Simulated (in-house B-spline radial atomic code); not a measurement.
Response and correlation along the 12-electron series, closed shell [Ne] 3s2; the second-order energy is extrapolated in partial waves. Computed with an all-electron radial atomic-structure program (B-spline basis): relativistic RPA and second-order many-body perturbation theory on Dirac-Hartree-Fock.

| ion | Z | dipole polarisability (bohr³) | quadrupole polarisability (bohr⁵) | ratio of RPA to uncoupled dipole | second order correlation energy (Eh) | C6 of two such ions (Eh bohr⁶) |
| --- | --- | --- | --- | --- | --- | --- |
| U80+ | 92 | 0.001079 | 5.4181e-06 | 1.2284 | -0.67463 | 1.4526e-05 |
| Np81+ | 93 | 0.0010188 | 4.9172e-06 | 1.2307 | -0.67749 | 1.3201e-05 |
| Pu82+ | 94 | 0.00096409 | 4.466e-06 | 1.2337 | -0.68074 | 1.201e-05 |
| Am83+ | 95 | 0.00091179 | 4.0565e-06 | 1.2364 | -0.68399 | 1.0925e-05 |
| Cm84+ | 96 | 0.00086194 | 3.6848e-06 | 1.2388 | -0.68716 | 9.9377e-06 |
| Bk85+ | 97 | 0.00081568 | 3.3486e-06 | 1.2416 | -0.69067 | 9.0447e-06 |
| Cf86+ | 98 | 0.0007724 | 3.0439e-06 | 1.2446 | -0.69459 | 8.2351e-06 |
| Es87+ | 99 | 0.00073156 | 2.7674e-06 | 1.2477 | -0.69843 | 7.499e-06 |
| Fm88+ | 100 | 0.0006934 | 2.5166e-06 | 1.251 | -0.70244 | 6.8313e-06 |
| Md89+ | 101 | 0.00065731 | 2.2887e-06 | 1.2543 | -0.70664 | 6.2234e-06 |
| No90+ | 102 | 0.00062339 | 2.0818e-06 | 1.2577 | -0.71105 | 5.6707e-06 |
| Lr91+ | 103 | 0.00059187 | 1.894e-06 | 1.2616 | -0.71566 | 5.1694e-06 |

Problem. How fast does the dipole polarisability fall along the series?

Solution. From 0.001079 to 0.0005919 bohr³; a fit of its logarithm against log Z from Z = 92 to 103 has slope -5.32.

Timing: 12 timed runs behind this took 0.6 to 1.1 s of wall time each (median 0.9 s), on one thread (processor not recorded).
